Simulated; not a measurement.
Reactions of `[Cl][Zr]([Cl])([Br])[Br]`.

Calculated with an electronic-structure code (gas phase, PBE0-D4/def2-TZVP geometries, no zero-point term in ΔE). CCSD(T)/CBS adds triple-zeta CCSD(T) − MP2 to the extrapolated MP2 energy (def2 sets, frozen cores). def2 core potentials past Kr. For Br, Ga, Ge, Zr outer-core shells are correlated without core-valence functions, which leaves a few kJ/mol of doubt a bond. Scalar relativity is left out up to krypton. Each species was taken in one conformer, which may not be the lowest.

(1) Order these by ΔE at CCSD(T)/CBS, lowest first. (Estimate.)
A. `[Cl][Zr]([Cl])([Br])[Br]` + `[F][GaH][Br]` → `[Cl][Zr]([Br])([Br])[Br]` + `[F][GaH][Cl]`
B. `[Cl][Zr]([Cl])([Br])[Br]` + `C=C(F)BC` → `[F][Zr]([Cl])([Cl])[Br]` + `C=C(Br)BC`
C. `[Cl][Zr]([Cl])([Br])[Br]` + `[SH][Ge][Cl]` → `[Cl][Zr]([Cl])([Cl])[Br]` + `[SH][Ge][Br]`

Largest T1 diagnostic: 0.015, for `[F][Zr]([Cl])([Cl])[Br]`.

## Answers

(1) B (-0.43 eV), C (-0.07 eV), A (+0.07 eV).

Wall times of runs on species here: PBE0-D4/def2-TZVP vibrational analysis (9 runs), 12 s to 3.1 min each. They ran on 2 to 8 threads of various AMD EPYC, Arm Neoverse and Intel Xeon processors (where recorded). Some shared hosts; development build.
